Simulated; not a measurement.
System: C2H4OS, charge 0, singlet. C2H4OS (1,3-oxathietane, SMILES O1CSC1).
B3LYP-D3(BJ)/def2-TZVP minimum from the program:
```
O
C 1 1.4261
H 2 1.0914 1 112.03
H 2 1.0914 3 110.61 1 125.76
C 1 1.4261 2 99.30 3 -117.51
H 5 1.0914 1 112.03 2 117.51
H 5 1.0914 6 110.61 1 -125.76
S 5 1.8456 6 113.52 7 -128.94
```
Charge 0, spin multiplicity 1.

Total energies in cc-pV(D+d)Z, 24 correlated electrons, 8 frozen orbitals. UHF or UKS for unpaired electrons; spin-orbit terms are left out. Correlated methods leave the cores frozen. No relativity.

```
method    program  energy (Eh)  minus CCSDT(Q) (mEh)
--------  -------  -----------  --------------------
HF        unnamed   -550.41567                651.50
MP2       unnamed   -551.00447                 62.69
CCSD      unnamed   -551.04473                 22.44
CCSD(T)   unnamed   -551.06472                  2.45
CCSDT(Q)  unnamed   -551.06716                  0.00
```

Rough core times of the program's runs on a shared machine: CCSD(T) under 20 s, CCSDT(Q) 7 min.
